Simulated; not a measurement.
The numbers below are computed, except where a source is named.
At52+, configuration [Ar] 3d10 4s2 4p3 (the NIST ground configuration). Level of theory: Dirac Kohn-Sham, PBE, spin-unpolarised, spherical densities, finite nucleus; open shells fill j = l - 1/2 first; Fermi nuclear charge, rms radius 5.5391 fm (a radial shooting solver on a logarithmic mesh with Libxc functionals).

Unscreened Slater integrals over Kohn-Sham orbitals (cm^-1). Large and small components are both included.

| integral | value |
|---|---|
| F0(4p3/2,4p3/2) | 575660 |
| F2(4p3/2,4p3/2) | 296900 |
| F0(4p3/2,4p1/2) | 594530 |
| G2(4p3/2,4p1/2) | 295130 |
| F0(4p3/2,4s1/2) | 589970 |
| G1(4p3/2,4s1/2) | 390870 |
| F0(4p3/2,3d5/2) | 729220 |
| F2(4p3/2,3d5/2) | 213650 |
| G1(4p3/2,3d5/2) | 68302 |
| G3(4p3/2,3d5/2) | 69668 |
| F0(4p1/2,4p1/2) | 616610 |
| F0(4p1/2,4s1/2) | 611040 |
| G1(4p1/2,4s1/2) | 404150 |
| F0(4p1/2,3d5/2) | 770640 |
| G3(4p1/2,3d5/2) | 77244 |
| F0(4s1/2,4s1/2) | 606220 |
| F0(4s1/2,3d5/2) | 757030 |
| G2(4s1/2,3d5/2) | 73545 |
| F0(3d5/2,3d5/2) | 1317800 |
| F2(3d5/2,3d5/2) | 677440 |
| F4(3d5/2,3d5/2) | 437270 |

Time and hardware: the calculation behind this took 0.07 s (wall time) on one thread (processor not recorded).
